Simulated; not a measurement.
Reactions of C2H3F3SeSi, SMILES `C=C[Se][Si](F)(F)F`.

Calculated with an electronic-structure code (gas phase, PBE0-D4/def2-TZVP geometries, no zero-point term in ΔE). CBS: MP2 limit from def2 TZ/QZ plus the TZ coupled-cluster correction, frozen cores. This one scheme is used for every species. def2 core potentials past Kr. For Br, Ge, Se, Sn outer-core shells are correlated without core-valence functions, which leaves a few kJ/mol of doubt a bond. Scalar relativity is left out up to krypton. Each species was taken in one conformer, which may not be the lowest.

(1) Order these by ΔE at CCSD(T)/CBS, lowest first. (Best estimate.)
A. `C=C[Se][Si](F)(F)F` + `C=CCC` → `C=CC[Se]C=C` + `C[Si](F)(F)F`
B. `C=C[Se][Si](F)(F)F` + `[OH][GeH3]` → `C=C[Se][GeH3]` + `O[Si](F)(F)F`
C. `C=C[Se][Si](F)(F)F` + `[CH3][Sn]([CH3])([CH3])[Br]` → `C=C[Se][Sn]([CH3])([CH3])[CH3]` + `F[Si](F)(F)Br`
D. `C=C[Se][Si](F)(F)F` + `C=N` → `C=C[Se]C=N` + `F[SiH](F)F`
E. `C=C[Se][Si](F)(F)F` + `OCBCl` → `F[Si](F)(F)BCl` + `C=C[Se]CO`
F. `C=C[Se][Si](F)(F)F` + `N=[CH][SnH3]` → `F[Si](F)(F)[SnH3]` + `C=C[Se]C=N`
G. `C=C[Se][Si](F)(F)F` + `BF` → silicon tetrafluoride + `B[Se]C=C`
H. `C=C[Se][Si](F)(F)F` + `O=C=N[SiH2]O` → `O=C=N[Si](F)(F)F` + `C=C[Se][SiH2]O`

Largest T1 diagnostic: 0.015, for `O=C=N[SiH2]O`.

Answers

(1) B (-100.0 kJ/mol), G (-54.0 kJ/mol), H (-11.3 kJ/mol), C (+6.4 kJ/mol), A (+24.6 kJ/mol), F (+32.6 kJ/mol), D (+70.9 kJ/mol), E (+116.0 kJ/mol).

Wall times of runs on species here: PBE0-D4/def2-TZVP vibrational analysis (19 runs), 2.1 s to 8.1 min each. They ran on 2 to 4 threads of various AMD EPYC, Arm Neoverse and Intel Xeon processors (where recorded), plus one NVIDIA H100 GPU for one of the runs. Some shared hosts and GPUs; development build.
